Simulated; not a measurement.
C₆₄H₆₂, a nanocrystal cut from hexagonal diamond. The state is a singlet with charge 0. Geometry PBE-D4/def2-SVP; atoms count from 1.

Cartesian coordinates in Å:
```
C 3.378 0.418 1.355
C 4.075 -0.939 1.201
C 2.157 0.281 2.315
C 1.980 -1.158 2.823
C 0.076 0.063 3.969
C 0.762 -1.293 3.791
C 3.055 -1.926 0.621
C 1.834 -2.054 1.584
C -0.250 -2.294 3.230
C 1.189 3.113 2.335
C -0.046 3.044 3.258
C 4.139 1.068 -0.988
C 2.200 2.297 0.133
C 2.920 0.943 -0.028
C 0.990 2.188 1.119
C 0.851 0.717 1.608
C -1.033 1.992 2.728
C -0.387 0.590 2.598
C 3.962 0.140 -2.194
C 3.810 -1.313 -1.734
C 1.889 -0.070 -0.611
C 2.589 -1.451 -0.779
C 0.650 -0.205 0.369
C 0.520 -1.679 0.858
C -1.426 -0.432 2.008
C -0.722 -1.828 1.841
C -2.685 -0.547 2.931
C 1.547 -2.434 -1.349
C 0.329 -2.601 -0.382
C 0.198 -4.064 0.087
C -1.702 -2.848 1.212
C -1.049 -4.221 0.982
C 1.049 4.221 -0.982
C 1.702 2.848 -1.212
C -0.198 4.064 -0.087
C -0.329 2.601 0.382
C -1.547 2.434 1.349
C 2.685 0.547 -2.931
C 0.722 1.828 -1.841
C 1.426 0.432 -2.008
C -0.520 1.679 -0.858
C -0.650 0.205 -0.369
C -2.589 1.451 0.779
C -1.889 0.070 0.611
C -3.810 1.313 1.734
C -3.962 -0.140 2.194
C 0.387 -0.590 -2.598
C 1.033 -1.992 -2.728
C -0.851 -0.717 -1.608
C -0.990 -2.188 -1.119
C -2.920 -0.943 0.028
C -2.200 -2.297 -0.133
C -4.139 -1.068 0.988
C 0.046 -3.044 -3.258
C -1.190 -3.113 -2.335
C 0.250 2.294 -3.230
C -1.834 2.054 -1.584
C -3.055 1.926 -0.621
C -0.762 1.293 -3.791
C -0.076 -0.063 -3.969
C -1.980 1.158 -2.823
C -2.157 -0.281 -2.315
C -4.075 0.939 -1.201
C -3.378 -0.418 -1.355
H 4.092 1.163 1.772
H 4.463 -1.298 2.174
H 4.966 -0.859 0.551
H 2.332 0.937 3.187
H 2.888 -1.458 3.381
H 0.760 0.782 4.460
H -0.792 -0.033 4.653
H 1.122 -1.652 4.778
H 3.527 -2.924 0.491
H 1.774 -3.104 1.921
H 0.195 -3.306 3.179
H -1.117 -2.387 3.915
H 2.113 2.819 2.872
H 1.378 4.148 1.988
H 0.244 2.818 4.303
H -0.570 4.022 3.290
H 5.084 0.833 -0.455
H 4.253 2.113 -1.341
H 2.940 3.017 0.551
H -1.879 1.933 3.442
H 4.833 0.234 -2.877
H 4.739 -1.660 -1.237
H 3.689 -1.970 -2.619
H -2.573 0.084 3.834
H -2.803 -1.580 3.313
H 2.051 -3.420 -1.466
H 1.122 -4.361 0.623
H 0.151 -4.733 -0.794
H -2.560 -2.993 1.899
H -0.794 -4.700 1.948
H -1.800 -4.883 0.501
H 1.800 4.883 -0.501
H 0.794 4.700 -1.948
H 2.560 2.993 -1.899
H -0.151 4.733 0.794
H -1.122 4.361 -0.623
H -2.051 3.420 1.466
H 2.803 1.580 -3.313
H 2.573 -0.084 -3.834
H -3.689 1.970 2.619
H -4.739 1.660 1.237
H -4.833 -0.234 2.877
H 1.879 -1.933 -3.442
H -2.940 -3.017 -0.551
H -4.253 -2.113 1.340
H -5.084 -0.833 0.455
H 0.570 -4.023 -3.290
H -0.244 -2.818 -4.303
H -1.378 -4.148 -1.987
H -2.114 -2.819 -2.872
H 1.117 2.388 -3.915
H -0.195 3.306 -3.179
H -1.774 3.104 -1.921
H -3.527 2.924 -0.491
H -1.122 1.652 -4.778
H 0.792 0.033 -4.653
H -0.760 -0.781 -4.459
H -2.888 1.458 -3.381
H -2.332 -0.937 -3.187
H -4.966 0.859 -0.551
H -4.463 1.298 -2.174
H -4.092 -1.163 -1.772
```

Single mean-field runs in def2-SVP are fitted with def2-universal-jkfit.

Question: Estimate the Mulliken populations of the heavy atoms from the PBE0/def2-SVP orbitals of the program.

Answer: 
```csv
atom,charge (e)
C1,-0.02
C2,0.21
C3,0.03
C4,0.01
C5,0.24
C6,-0.11
C7,-0.02
C8,0.03
C9,0.24
C10,0.09
C11,0.09
C12,0.16
C13,0.12
C14,-0.21
C15,-0.21
C16,-0.10
C17,0.01
C18,-0.30
C19,-0.16
C20,0.16
C21,-0.16
C22,-0.21
C23,0.04
C24,-0.10
C25,-0.04
C26,-0.30
C27,0.11
C28,0.12
C29,-0.21
C30,0.09
C31,0.01
C32,0.09
C33,0.09
C34,0.01
C35,0.09
C36,-0.21
C37,0.12
C38,0.11
C39,-0.30
C40,-0.04
C41,-0.10
C42,0.04
C43,-0.21
C44,-0.16
C45,0.16
C46,-0.16
C47,-0.30
C48,0.01
C49,-0.10
C50,-0.21
C51,-0.21
C52,0.12
C53,0.16
C54,0.09
C55,0.09
C56,0.24
C57,0.03
C58,-0.02
C59,-0.11
C60,0.24
C61,0.01
C62,0.03
C63,0.21
C64,-0.02
```
Mulliken values and Mayer orders depend strongly on the basis.

Question: And the Mayer bond orders between bonded heavy atoms (over 0.3, the first 40 of 97)?

Answer: C1–C2 1.09 (1.53 Å); C1–C3 0.96 (1.56 Å); C1–C14 1.01 (1.55 Å); C2–C7 1.09 (1.53 Å); C3–C4 1.10 (1.54 Å); C3–C16 1.05 (1.55 Å); C4–C6 0.94 (1.56 Å); C4–C8 1.10 (1.54 Å); C5–C6 1.12 (1.53 Å); C5–C18 1.07 (1.54 Å); C6–C9 1.12 (1.53 Å); C7–C8 0.96 (1.56 Å); C7–C22 1.01 (1.55 Å); C8–C24 1.05 (1.55 Å); C9–C26 1.07 (1.54 Å); C10–C11 1.09 (1.54 Å); C10–C15 1.04 (1.54 Å); C11–C17 1.08 (1.54 Å); C12–C14 1.01 (1.56 Å); C12–C19 1.07 (1.53 Å); C13–C14 1.01 (1.54 Å); C13–C15 0.93 (1.56 Å); C13–C34 1.04 (1.54 Å); C14–C21 0.96 (1.56 Å); C15–C16 1.01 (1.56 Å); C15–C36 1.00 (1.57 Å); C16–C18 0.82 (1.59 Å); C16–C23 1.01 (1.56 Å); C17–C18 1.00 (1.55 Å); C17–C37 1.04 (1.54 Å); C18–C25 0.98 (1.57 Å); C19–C20 1.07 (1.53 Å); C19–C38 1.07 (1.53 Å); C20–C22 1.01 (1.56 Å); C21–C22 0.96 (1.56 Å); C21–C23 0.83 (1.59 Å); C21–C40 0.99 (1.55 Å); C22–C28 1.01 (1.54 Å); C23–C24 1.01 (1.56 Å); C23–C42 1.03 (1.55 Å).
